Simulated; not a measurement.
Results of a calculation; reference values are marked as such.
Exchange energies: the exact (Fock) value of the Kohn-Sham orbitals and density-functional approximations, in hartree. Species: Cs+ [Xe]; Re [Xe] 4f14 5d5 6s2; Mo [Kr] 4d5 5s1; Ne [Ne]; Zn [Ar] 3d10 4s2. Code: a radial shooting solver on a logarithmic mesh with Libxc functionals. Model: non-relativistic Kohn-Sham, PBE, spin-polarised, spherical densities, point nucleus. Every spin shell is full or empty, so the densities are truly spherical. Functionals are evaluated on that one density, not self-consistently.

functional,Cs+,Re,Mo,Ne,Zn
exact,-183.955,-309.923,-119.804,-12.0448,-69.4351
LDA,-175.32,-298.10,-113.61,-10.995,-65.536
revPBE,-183.38,-309.47,-119.53,-12.097,-69.563
PW91,-183.91,-310.41,-119.85,-12.076,-69.718
WC,-182.41,-308.28,-118.75,-11.870,-68.966
AM05,-175.88,-298.75,-114.07,-11.158,-65.900
revTPSS,-182.22,-307.43,-118.80,-12.070,-69.160
SCAN,-184.21,-310.37,-120.10,-12.115,-69.791
MS2,-182.81,-308.17,-119.23,-12.122,-69.417
TASK,-179.91,-304.30,-117.04,-11.747,-67.755

Run times: 5 timed runs behind this needed 0.12 to 0.34 s of wall time each (median 0.23 s), on one thread (processor not recorded).
